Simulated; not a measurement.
Rn35+, 51 electrons, occupied as [Kr] 4d10 4f5 (the NIST ground configuration). All-electron calculation, non-relativistic Kohn-Sham, LB94 model potential, spin-polarised, spherical densities, point nucleus; open shells are filled with parallel spins first (spin-orbit coupling, left out, can overturn this in heavy ions); relativity is left out, which matters for an element this heavy. Program: a radial shooting solver on a logarithmic mesh with Libxc functionals.

Radial electron density D(r) = 4 pi r^2 rho(r):

r (bohr),D(r) (e/bohr),spin D(r)
0.0009808,4.676,-0.00000711
0.001115,5.903,-0.00000897
0.001267,7.428,-0.0000113
0.00144,9.315,-0.0000141
0.00165,11.79,-0.0000179
0.001875,14.66,-0.0000222
0.002131,18.12,-0.0000274
0.002422,22.26,-0.0000335
0.002753,27.17,-0.0000408
0.003154,33.29,-0.0000498
0.003585,39.95,-0.0000594
0.004074,47.46,-0.0000700
0.00463,55.75,-0.0000814
0.005305,65.24,-0.0000939
0.006029,74.52,-0.000105
0.006853,83.77,-0.000115
0.007788,92.48,-0.000123
0.008852,100.1,-0.000128
0.01014,106.4,-0.000127
0.01153,110.1,-0.000120
0.0131,111.4,-0.000108
0.01489,110.4,-0.0000896
0.01692,107.8,-0.0000658
0.01939,104.6,-0.0000313
0.02204,102.8,0.0000246
0.02504,103.9,0.000148
0.02846,109.1,0.000459
0.03235,118.6,0.00125
0.03706,132.0,0.00335
0.04212,145.0,0.00806
0.04788,154.7,0.0186
0.05441,158.3,0.0412
0.06185,154.7,0.0879
0.07085,145.6,0.189
0.08053,136.8,0.373
0.09153,132.9,0.706
0.104,136.2,1.28
0.1182,143.4,2.21
0.1355,147.3,3.72
0.154,140.1,5.73
0.175,121.4,8.28
0.1989,98.10,11.1
0.226,80.75,13.9
0.259,75.90,16.0
0.2943,80.74,16.6
0.3345,84.43,15.6
0.3802,78.37,13.1
0.4356,60.29,9.49
0.495,38.74,6.06
0.5626,20.26,3.31
0.6395,8.472,1.51
0.7268,2.775,0.562
0.8327,0.6316,0.152
0.9464,0.1155,0.0335
1.076,0.01523,0.00540
1.222,0.001400,0.000610

D(r) has 4 maxima, at r = 0.0132, 0.0544, 0.133, 0.334 bohr, and minima at 0.0226, 0.0923, 0.253 bohr, inside which lie 1.92, 11.62, 30.22 electrons.

The calculation behind this took 0.26 s (wall time) on one thread (processor not recorded).
